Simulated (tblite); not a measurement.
A geometry optimisation, step by step.

C2H8OSeSi2.
Numbering: `[CH2:1]=[CH:2][Se:3][SiH2:4][O:5][SiH3:6]` (hydrogens: H7, H8 on C1; H9 on C2; H10, H11 on Si4; H12, H13, H14 on Si6)

Computed with GFN2-xTB (tblite), gas phase: L-BFGS steps from a force-field or distance-geometry start until the largest atomic force falls under 0.01 eV/Å. 10 of its 124 geometries are shown.

Step 0: E = -520.4697 eV, largest atomic force 2.743 eV/Å
```
atom  x, y, z in Å  |  force x, y, z in eV/Å
C1     -3.723   -0.065   -0.326   -0.725  -0.111  -0.410
C2     -2.733    0.082    0.516    0.846  -0.383   0.627
Se3    -1.225    1.245    0.216   -0.205   0.462  -0.260
Si4     0.642    0.060    0.558    0.917   0.099  -0.612
O5      1.891    0.608   -0.490    0.115  -1.408   2.351
Si6     3.371    0.117    0.217   -0.513   0.337  -0.295
H7     -3.819    0.457   -1.269    0.111  -0.090   0.201
H8     -4.514   -0.746   -0.041   -0.124   0.117  -0.233
H9     -2.743   -0.499    1.444    0.304   0.334  -0.214
H10     1.113    0.303    1.950   -0.321  -0.074  -0.381
H11     0.440   -1.390    0.335    0.021   0.443  -0.008
H12     3.142   -1.171    0.907    0.113   0.157  -0.246
H13     3.731    1.061    1.298   -0.153  -0.083  -0.422
H14     4.426   -0.064   -0.776   -0.386   0.203  -0.097
```

Step 14: E = -521.2094 eV, largest atomic force 0.414 eV/Å
```
atom  x, y, z in Å  |  force x, y, z in eV/Å
C1     -3.670   -0.074   -0.302    0.112   0.089   0.122
C2     -2.599    0.100    0.456    0.185  -0.095  -0.209
Se3    -1.195    1.292   -0.096    0.134   0.026   0.021
Si4     0.499    0.003    0.690   -0.102   0.164  -0.236
O5      1.880    0.373   -0.071   -0.150  -0.151   0.333
Si6     3.445    0.056    0.287   -0.176   0.170  -0.334
H7     -3.734    0.472   -1.231   -0.160  -0.041   0.021
H8     -4.501   -0.713   -0.044    0.149   0.017   0.062
H9     -2.380   -0.419    1.382   -0.234   0.074  -0.084
H10     0.636    0.237    2.126   -0.001  -0.101   0.013
H11     0.180   -1.360    0.300    0.004  -0.180   0.124
H12     3.536   -1.266    0.890    0.022  -0.011   0.043
H13     3.836    1.134    1.166    0.136   0.106   0.273
H14     4.067    0.165   -1.016    0.082  -0.068  -0.150
```

Step 27: E = -521.3129 eV, largest atomic force 0.083 eV/Å
```
atom  x, y, z in Å  |  force x, y, z in eV/Å
C1     -3.646   -0.037   -0.319   -0.003   0.031  -0.005
C2     -2.527    0.159    0.354    0.016  -0.014  -0.006
Se3    -1.101    1.302   -0.203   -0.024  -0.030  -0.058
Si4     0.419   -0.074    0.746   -0.020  -0.021   0.047
O5      1.863    0.294    0.153   -0.008   0.045  -0.029
Si6     3.475    0.109    0.258    0.023  -0.043   0.067
H7     -3.834    0.466   -1.252   -0.029  -0.005  -0.008
H8     -4.408   -0.708    0.045    0.004   0.046  -0.010
H9     -2.321   -0.343    1.289   -0.064  -0.009   0.034
H10     0.413    0.125    2.193    0.016  -0.012   0.061
H11     0.088   -1.453    0.399    0.055  -0.030  -0.018
H12     3.712   -1.216    0.831    0.027   0.016  -0.026
H13     3.944    1.153    1.168    0.001  -0.008  -0.075
H14     3.922    0.222   -1.124    0.005   0.034   0.027
```

Step 41: E = -521.3368 eV, largest atomic force 0.144 eV/Å
```
atom  x, y, z in Å  |  force x, y, z in eV/Å
C1     -3.705    0.016   -0.340    0.019   0.038  -0.013
C2     -2.564    0.156    0.311    0.018  -0.069   0.037
Se3    -1.048    1.129   -0.315    0.051   0.002   0.040
Si4     0.437   -0.154    0.824    0.015  -0.082  -0.041
O5      1.891    0.307    0.313   -0.088  -0.010   0.010
Si6     3.505    0.135    0.246   -0.086   0.112   0.012
H7     -3.861    0.473   -1.302   -0.043  -0.027  -0.010
H8     -4.513   -0.561    0.080   -0.007   0.065  -0.046
H9     -2.407   -0.298    1.278    0.002  -0.031   0.064
H10     0.348    0.031    2.278   -0.012   0.027  -0.130
H11     0.231   -1.555    0.445    0.009   0.047   0.052
H12     3.819   -1.182    0.777    0.051  -0.134   0.012
H13     4.016    1.194    1.099    0.080   0.092   0.077
H14     3.849    0.308   -1.156   -0.009  -0.031  -0.064
```

Step 55: E = -521.3531 eV, largest atomic force 0.073 eV/Å
```
atom  x, y, z in Å  |  force x, y, z in eV/Å
C1     -3.733    0.075   -0.351    0.015   0.006  -0.002
C2     -2.577    0.127    0.287    0.002   0.033   0.008
Se3    -1.002    0.960   -0.406    0.025  -0.063   0.028
Si4     0.446   -0.256    0.853   -0.008   0.016   0.021
O5      1.920    0.275    0.503    0.000   0.014  -0.002
Si6     3.523    0.188    0.249    0.008  -0.024   0.014
H7     -3.850    0.486   -1.341   -0.010  -0.002   0.018
H8     -4.603   -0.381    0.096    0.043   0.012  -0.021
H9     -2.451   -0.279    1.282   -0.004  -0.017  -0.005
H10     0.223   -0.020    2.278   -0.012   0.025  -0.003
H11     0.338   -1.674    0.520   -0.007  -0.020  -0.026
H12     3.956   -1.134    0.698   -0.005   0.014  -0.011
H13     4.104    1.256    1.056   -0.044   0.003  -0.001
H14     3.706    0.376   -1.185   -0.003   0.001  -0.021
```

Step 68: E = -521.3601 eV, largest atomic force 0.059 eV/Å
```
atom  x, y, z in Å  |  force x, y, z in eV/Å
C1     -3.707    0.144   -0.362    0.008   0.008  -0.014
C2     -2.535    0.118    0.247    0.033   0.047   0.014
Se3    -0.908    0.779   -0.509   -0.047  -0.002  -0.015
Si4     0.445   -0.360    0.912   -0.004  -0.045   0.036
O5      1.952    0.169    0.747   -0.014   0.004  -0.009
Si6     3.495    0.225    0.240    0.025  -0.002  -0.038
H7     -3.821    0.538   -1.357   -0.001  -0.007  -0.037
H8     -4.594   -0.231    0.122   -0.012   0.014   0.000
H9     -2.428   -0.262    1.253    0.032  -0.038   0.002
H10     0.050   -0.041    2.283    0.048  -0.033  -0.012
H11     0.399   -1.788    0.593   -0.011   0.033   0.037
H12     4.095   -1.064    0.579   -0.014  -0.011   0.013
H13     4.068    1.331    0.995   -0.013   0.018   0.004
H14     3.490    0.442   -1.205   -0.031   0.012   0.018
```

Step 82: E = -521.3697 eV, largest atomic force 0.049 eV/Å
```
atom  x, y, z in Å  |  force x, y, z in eV/Å
C1     -3.653    0.244   -0.390   -0.014  -0.027   0.004
C2     -2.479    0.088    0.197    0.009   0.038   0.029
Se3    -0.800    0.533   -0.592   -0.002   0.001  -0.007
Si4     0.466   -0.494    0.994   -0.021  -0.005   0.019
O5      1.971    0.059    0.916   -0.011  -0.038  -0.013
Si6     3.420    0.278    0.213    0.012   0.037  -0.005
H7     -3.746    0.614   -1.397    0.012   0.008   0.013
H8     -4.564   -0.003    0.131    0.006   0.006  -0.046
H9     -2.395   -0.282    1.209   -0.006  -0.018   0.003
H10    -0.003   -0.108    2.319   -0.005   0.008   0.019
H11     0.457   -1.936    0.760    0.004  -0.012   0.010
H12     4.172   -0.951    0.460   -0.015   0.014  -0.028
H13     3.957    1.431    0.927    0.007   0.001  -0.016
H14     3.198    0.525   -1.210    0.024  -0.014   0.017
```

Step 96: E = -521.3773 eV, largest atomic force 0.068 eV/Å
```
atom  x, y, z in Å  |  force x, y, z in eV/Å
C1     -3.575    0.349   -0.425    0.027  -0.007   0.003
C2     -2.444    0.045    0.187   -0.010   0.002  -0.009
Se3    -0.723    0.273   -0.602    0.008   0.019   0.013
Si4     0.484   -0.633    1.100    0.018   0.019  -0.012
O5      1.994   -0.097    0.986    0.042  -0.007  -0.020
Si6     3.333    0.345    0.168   -0.043  -0.035   0.039
H7     -3.583    0.739   -1.429   -0.023   0.001  -0.007
H8     -4.528    0.217    0.059   -0.010  -0.002   0.001
H9     -2.418   -0.345    1.195   -0.011  -0.007  -0.005
H10    -0.018   -0.144    2.378    0.006   0.020   0.007
H11     0.487   -2.090    0.984    0.007  -0.003   0.006
H12     4.228   -0.801    0.299    0.014   0.016  -0.009
H13     3.800    1.542    0.861   -0.021  -0.022   0.002
H14     2.964    0.601   -1.222   -0.004   0.005  -0.008
```

Step 109: E = -521.3840 eV, largest atomic force 0.049 eV/Å
```
atom  x, y, z in Å  |  force x, y, z in eV/Å
C1     -3.530    0.364   -0.449   -0.026  -0.010  -0.031
C2     -2.415    0.038    0.180    0.039   0.012   0.020
Se3    -0.673    0.334   -0.540   -0.021  -0.037   0.010
Si4     0.482   -0.648    1.154   -0.017  -0.009  -0.024
O5      2.032   -0.278    0.963    0.041  -0.009   0.025
Si6     3.294    0.337    0.139   -0.030  -0.001  -0.022
H7     -3.509    0.804   -1.432   -0.036   0.019  -0.007
H8     -4.495    0.196   -0.003   -0.014  -0.002  -0.012
H9     -2.420   -0.407    1.166    0.014  -0.004   0.003
H10     0.030   -0.077    2.419    0.038   0.004   0.019
H11     0.394   -2.105    1.096   -0.040   0.016  -0.010
H12     4.292   -0.725    0.209    0.012   0.017   0.004
H13     3.649    1.551    0.867    0.030   0.008   0.001
H14     2.867    0.615   -1.232    0.008  -0.004   0.026
```

Step 123: E = -521.3900 eV, largest atomic force 0.010 eV/Å
```
atom  x, y, z in Å  |  force x, y, z in eV/Å
C1     -3.538    0.329   -0.469   -0.005   0.000  -0.006
C2     -2.422    0.051    0.183    0.001  -0.003   0.002
Se3    -0.679    0.478   -0.463    0.002   0.005  -0.007
Si4     0.480   -0.599    1.170   -0.004  -0.001  -0.001
O5      2.050   -0.394    0.899    0.006   0.001   0.003
Si6     3.304    0.308    0.132    0.003   0.008   0.004
H7     -3.525    0.818   -1.429    0.002   0.001  -0.001
H8     -4.502    0.074   -0.063   -0.003   0.001   0.005
H9     -2.426   -0.439    1.147   -0.001  -0.003   0.003
H10     0.171   -0.004    2.467   -0.001   0.003   0.006
H11     0.239   -2.037    1.103   -0.005  -0.009   0.000
H12     4.342   -0.713    0.206    0.000  -0.005  -0.001
H13     3.616    1.516    0.891   -0.001  -0.001  -0.002
H14     2.890    0.612   -1.236    0.003   0.002  -0.005
```

**Question.** Summarise the path.

**Answer.** The energy falls by 21.22 kcal/mol from step 0 to step 123; nine tenths of that is first reached at step 22. It falls at every step. The largest force goes from 2.743 to 0.010 eV/Å. Among the bonds Si4–O5 changes most, from 1.720 to 1.606 Å; the atoms move by 1.019 Å rms after alignment.

**Question.** Follow the three bonds and two angles with the largest change from start to end.

**Answer.** 
```json
{"step": "0", "E above end (kcal/mol)": "21.22", "largest force (eV/Å)": "2.743", "Si4–O5 (Å)": "1.720", "O5–Si6 (Å)": "1.712", "Se3–Si4 (Å)": "2.238", "Si4–O5–Si6 (°)": "106.5", "C2–Se3–Si4 (°)": "108.0"}
{"step": "5", "E above end (kcal/mol)": "12.56", "largest force (eV/Å)": "0.583", "Si4–O5 (Å)": "1.643", "O5–Si6 (Å)": "1.641", "Se3–Si4 (Å)": "2.252", "Si4–O5–Si6 (°)": "117.8", "C2–Se3–Si4 (°)": "103.9"}
{"step": "11", "E above end (kcal/mol)": "6.71", "largest force (eV/Å)": "0.679", "Si4–O5 (Å)": "1.614", "O5–Si6 (Å)": "1.632", "Se3–Si4 (Å)": "2.301", "Si4–O5–Si6 (°)": "127.1", "C2–Se3–Si4 (°)": "98.1"}
{"step": "16", "E above end (kcal/mol)": "3.24", "largest force (eV/Å)": "0.252", "Si4–O5 (Å)": "1.607", "O5–Si6 (Å)": "1.628", "Se3–Si4 (Å)": "2.237", "Si4–O5–Si6 (°)": "139.2", "C2–Se3–Si4 (°)": "92.6"}
{"step": "21", "E above end (kcal/mol)": "2.17", "largest force (eV/Å)": "0.174", "Si4–O5 (Å)": "1.609", "O5–Si6 (Å)": "1.628", "Se3–Si4 (Å)": "2.259", "Si4–O5–Si6 (°)": "142.8", "C2–Se3–Si4 (°)": "90.7"}
{"step": "27", "E above end (kcal/mol)": "1.78", "largest force (eV/Å)": "0.083", "Si4–O5 (Å)": "1.604", "O5–Si6 (Å)": "1.626", "Se3–Si4 (Å)": "2.259", "Si4–O5–Si6 (°)": "147.4", "C2–Se3–Si4 (°)": "90.9"}
{"step": "32", "E above end (kcal/mol)": "1.62", "largest force (eV/Å)": "0.098", "Si4–O5 (Å)": "1.608", "O5–Si6 (Å)": "1.628", "Se3–Si4 (Å)": "2.263", "Si4–O5–Si6 (°)": "146.3", "C2–Se3–Si4 (°)": "91.5"}
{"step": "37", "E above end (kcal/mol)": "1.46", "largest force (eV/Å)": "0.115", "Si4–O5 (Å)": "1.604", "O5–Si6 (Å)": "1.624", "Se3–Si4 (Å)": "2.262", "Si4–O5–Si6 (°)": "149.1", "C2–Se3–Si4 (°)": "92.2"}
{"step": "43", "E above end (kcal/mol)": "1.08", "largest force (eV/Å)": "0.116", "Si4–O5 (Å)": "1.608", "O5–Si6 (Å)": "1.624", "Se3–Si4 (Å)": "2.264", "Si4–O5–Si6 (°)": "151.7", "C2–Se3–Si4 (°)": "94.8"}
{"step": "48", "E above end (kcal/mol)": "0.95", "largest force (eV/Å)": "0.062", "Si4–O5 (Å)": "1.608", "O5–Si6 (Å)": "1.626", "Se3–Si4 (Å)": "2.266", "Si4–O5–Si6 (°)": "152.7", "C2–Se3–Si4 (°)": "96.3"}
{"step": "53", "E above end (kcal/mol)": "0.87", "largest force (eV/Å)": "0.046", "Si4–O5 (Å)": "1.607", "O5–Si6 (Å)": "1.625", "Se3–Si4 (Å)": "2.267", "Si4–O5–Si6 (°)": "156.1", "C2–Se3–Si4 (°)": "95.2"}
{"step": "59", "E above end (kcal/mol)": "0.79", "largest force (eV/Å)": "0.056", "Si4–O5 (Å)": "1.605", "O5–Si6 (Å)": "1.623", "Se3–Si4 (Å)": "2.268", "Si4–O5–Si6 (°)": "159.1", "C2–Se3–Si4 (°)": "95.5"}
{"step": "64", "E above end (kcal/mol)": "0.74", "largest force (eV/Å)": "0.048", "Si4–O5 (Å)": "1.606", "O5–Si6 (Å)": "1.626", "Se3–Si4 (Å)": "2.273", "Si4–O5–Si6 (°)": "159.4", "C2–Se3–Si4 (°)": "95.3"}
{"step": "70", "E above end (kcal/mol)": "0.66", "largest force (eV/Å)": "0.067", "Si4–O5 (Å)": "1.606", "O5–Si6 (Å)": "1.628", "Se3–Si4 (Å)": "2.274", "Si4–O5–Si6 (°)": "157.6", "C2–Se3–Si4 (°)": "94.5"}
{"step": "75", "E above end (kcal/mol)": "0.58", "largest force (eV/Å)": "0.054", "Si4–O5 (Å)": "1.606", "O5–Si6 (Å)": "1.627", "Se3–Si4 (Å)": "2.274", "Si4–O5–Si6 (°)": "156.8", "C2–Se3–Si4 (°)": "95.1"}
{"step": "80", "E above end (kcal/mol)": "0.50", "largest force (eV/Å)": "0.084", "Si4–O5 (Å)": "1.605", "O5–Si6 (Å)": "1.624", "Se3–Si4 (Å)": "2.270", "Si4–O5–Si6 (°)": "155.4", "C2–Se3–Si4 (°)": "95.4"}
{"step": "86", "E above end (kcal/mol)": "0.41", "largest force (eV/Å)": "0.051", "Si4–O5 (Å)": "1.605", "O5–Si6 (Å)": "1.628", "Se3–Si4 (Å)": "2.276", "Si4–O5–Si6 (°)": "153.0", "C2–Se3–Si4 (°)": "95.5"}
{"step": "91", "E above end (kcal/mol)": "0.36", "largest force (eV/Å)": "0.066", "Si4–O5 (Å)": "1.605", "O5–Si6 (Å)": "1.625", "Se3–Si4 (Å)": "2.271", "Si4–O5–Si6 (°)": "153.2", "C2–Se3–Si4 (°)": "95.6"}
{"step": "96", "E above end (kcal/mol)": "0.29", "largest force (eV/Å)": "0.068", "Si4–O5 (Å)": "1.606", "O5–Si6 (Å)": "1.631", "Se3–Si4 (Å)": "2.275", "Si4–O5–Si6 (°)": "153.9", "C2–Se3–Si4 (°)": "97.0"}
{"step": "102", "E above end (kcal/mol)": "0.24", "largest force (eV/Å)": "0.045", "Si4–O5 (Å)": "1.606", "O5–Si6 (Å)": "1.628", "Se3–Si4 (Å)": "2.272", "Si4–O5–Si6 (°)": "152.8", "C2–Se3–Si4 (°)": "96.7"}
{"step": "107", "E above end (kcal/mol)": "0.17", "largest force (eV/Å)": "0.071", "Si4–O5 (Å)": "1.607", "O5–Si6 (Å)": "1.629", "Se3–Si4 (Å)": "2.272", "Si4–O5–Si6 (°)": "153.2", "C2–Se3–Si4 (°)": "96.6"}
{"step": "112", "E above end (kcal/mol)": "0.07", "largest force (eV/Å)": "0.113", "Si4–O5 (Å)": "1.607", "O5–Si6 (Å)": "1.629", "Se3–Si4 (Å)": "2.276", "Si4–O5–Si6 (°)": "154.0", "C2–Se3–Si4 (°)": "96.9"}
{"step": "118", "E above end (kcal/mol)": "0.01", "largest force (eV/Å)": "0.026", "Si4–O5 (Å)": "1.607", "O5–Si6 (Å)": "1.628", "Se3–Si4 (Å)": "2.275", "Si4–O5–Si6 (°)": "152.5", "C2–Se3–Si4 (°)": "96.9"}
{"step": "123", "E above end (kcal/mol)": "0.00", "largest force (eV/Å)": "0.010", "Si4–O5 (Å)": "1.606", "O5–Si6 (Å)": "1.629", "Se3–Si4 (Å)": "2.274", "Si4–O5–Si6 (°)": "152.5", "C2–Se3–Si4 (°)": "96.7"}
```

The cost below is that of the whole relaxation. Time: 1.6 s. Hardware: one thread, Arm Neoverse N1 (aarch64), shared host.
